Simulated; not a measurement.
`N=C(O)[NH][AlH2]` + `CS[SiH3]` → `[AlH2][S][SiH3]` + `CNC(=N)O`  (formal exchange of groups at the Al–N bond)

Program: an electronic-structure code. Geometries: PBE0-D4/def2-TZVP. ΔE: electronic, gas phase. CBS: MP2 limit from def2 TZ/QZ plus the TZ coupled-cluster correction, frozen cores. Functionals use def2-TZVPP. B3LYP here is the variant with VWN-RPA as its local correlation; programs differ in this. One conformer a species, not always the lowest.

| level | ΔE (kJ/mol) | difference from CCSD(T)/CBS |
| --- | --- | --- |
| PBE-D4 | -8.5 | -3.4 |
| r2SCAN-D4 | -7.8 | -2.7 |
| PBE0-D4 | -11.5 | -6.4 |
| B3LYP-D4 | -3.5 | 1.6 |
| ωB97X-V | -7.2 | -2.1 |
| ωB97M-V | -5.6 | -0.5 |
| B2PLYP | -3.8 | 1.3 |
| PBE | -8.7 | -3.6 |
| r2SCAN | -7.9 | -2.8 |
| PBE0 | -11.7 | -6.6 |
| B3LYP | -4.0 | 1.1 |
| HF/def2-TZVPP | -9.2 | -4.1 |
| MP2/def2-TZVPP | -5.2 | -0.1 |
| SCS-MP2/def2-TZVPP | -3.5 | 1.6 |
| CCSD/def2-TZVPP | -5.0 | 0.1 |
| CCSD(T)/def2-TZVPP | -4.6 | 0.5 |
| HF/def2-QZVPP | -8.1 | -3.0 |
| MP2/def2-QZVPP | -5.0 | 0.1 |
| SCS-MP2/def2-QZVPP | -3.5 | 1.6 |
| HF/CBS(def2) | -7.9 | -2.8 |
| MP2/CBS(def2) | -5.6 | -0.5 |
| CCSD/CBS(def2) | -5.4 | -0.3 |
| CCSD(T)/CBS | -5.1 | 0 |

Largest T1 diagnostic among the species: 0.014.

In def2-TZVPP, CCSD(T) changes the Hartree–Fock value by +4.6 kJ/mol (the triples alone add +0.4 kJ/mol) and MP2 changes it by +4.0 kJ/mol.

CCSD(T)/CBS has its own doubt, a few kJ/mol and more with outer-core shells, so smaller differences from it don't rank the levels.

Wall times of runs on species here (8 to 11 atoms): PBE-D4/def2-TZVPP single point (4 runs), 1.1 to 2.2 s each; r2SCAN-D4/def2-TZVPP single point (4 runs), 2.2 to 3.7 s each; MP2/def2-QZVPP single point (4 runs), 6.5 to 19 s each; PBE0-D4/def2-TZVP vibrational analysis (2 runs), 39 to 71 s each. They ran on 2 to 4 threads of Arm Neoverse V2 or Intel Xeon at 2.8 GHz. The hosts were shared, and the program was a development build.
